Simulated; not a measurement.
Relative stability

The two ends of one reaction step of CH9AlAsN, singlet (PBE0-D4/def2-TZVP).

A:

```tsv
atom	x (Å)	y (Å)	z (Å)
Al1	-0.5109	0.2840	1.3340
N2	0.5133	-1.0282	0.6778
C3	0.1383	-2.0473	-0.2741
H4	-2.0782	0.1597	1.0778
H5	0.1184	1.1686	2.4983
H6	-0.3159	1.5389	-2.0794
As7	-0.0750	2.0849	-0.6916
H8	1.4773	-1.1091	0.9629
H9	-0.9250	-1.9555	-0.5139
H10	0.2885	-3.0630	0.1139
H11	0.6884	-1.9767	-1.2231
H12	1.3595	2.4937	-0.9323
H13	-0.6784	3.4500	-0.9502
```

B:

Al1  (-0.106, 0.826, 1.011)
N2  (0.780, -0.878, 0.299)
C3  (-0.046, -1.642, -0.650)
H4  (-1.439, 0.175, 1.615)
H5  (1.048, 1.310, 2.010)
H6  (1.660, -0.616, -0.136)
As7  (-0.265, 2.099, -1.104)
H8  (1.018, -1.454, 1.101)
H9  (-0.250, -1.016, -1.518)
H10  (-0.994, -1.884, -0.170)
H11  (0.444, -2.562, -0.975)
H12  (-0.069, 3.436, -0.411)
H13  (-1.781, 2.207, -1.069)
(Å)

Basis: def2-TZVPP; cores frozen in the correlated methods. Filled d shells of the heavier atoms are correlated. The def2 sets are not built for correlating such inner shells, so the correlated values are less sure here. B3LYP uses VWN-RPA correlation.

Which structure is lower at CCSD(T), and by how much? (Judge from chemistry; the value comes from the calculation.)

By the calculation: B, by 0.766 eV (electronic energy, against the other). By their contacts, A is CH₉AlAsN ([CH3][NH][AlH2][AsH3]) and B is CH₉AlAsN ([CH3][NH2][AlH2][AsH2]).

All methods give the same order:

```
      method  E(B) − E(A) (eV)
       SPW92            -0.808
      PBE-D4            -0.739
     BLYP-D4            -0.628
   r2SCAN-D4            -0.768
      B97M-V            -0.662
     PBE0-D4            -0.801
    B3LYP-D4            -0.687
  r2SCAN0-D4            -0.813
    BHLYP-D4            -0.738
CAM-B3LYP-D4            -0.693
     wB97X-V            -0.739
     wB97M-V            -0.753
      B2PLYP            -0.704
    PBE-QIDH            -0.813
  RPA on PBE            -0.722
          HF            -0.715
         MP2            -0.765
        CCSD            -0.760
     CCSD(T)            -0.766
```

The T1 diagnostic stays at or below 0.011.

Labels in which every atom is bracketed show which atoms are joined, not bond orders.

For scale, one of the runs: CCSD(T)/def2-TZVPP, 278 basis functions, launched by `dft run in.yaml --threads 8 --pin off --events-out ev --progress --plain --max-ram 19148MiB`. Hardware: 8 CPU threads of a Oxide Virtual Turin-like, shared host. Wall time 2.3 min; peak host memory 7.7 GiB.
